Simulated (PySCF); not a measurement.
## Finite-field polarisability of Br²⁺ (bromine, charge +2)

[Ar] 3d10 4s2 4p3, high-spin 4S determinant. All numbers are calculated (PySCF 2.14, the non-relativistic Hamiltonian (point nucleus), in def2-TZVPPD). Frozen: [Ar] 3d10. Energy changes in a uniform field (μhartree):

| axis | F (au) | HF | MP2 | CCSD | CCSD(T) |
| --- | --- | --- | --- | --- | --- |
| x | 0.0048 | -99.498 | -96.854 | -96.750 | -96.623 |
| x | 0.0096 | -398.018 | -387.443 | -387.034 | -386.527 |

Q: Derive α along x at CCSD(T) from the two fields.

A: With ΔE = −αF²/2 − γF⁴/24, α = −(16 ΔE(F) − ΔE(2F))/(6F²) = 8.387 bohr³.

Q: And the mean polarisability at each level?

A: HF 8.637, MP2 8.407, CCSD 8.398, CCSD(T) 8.387 bohr³.
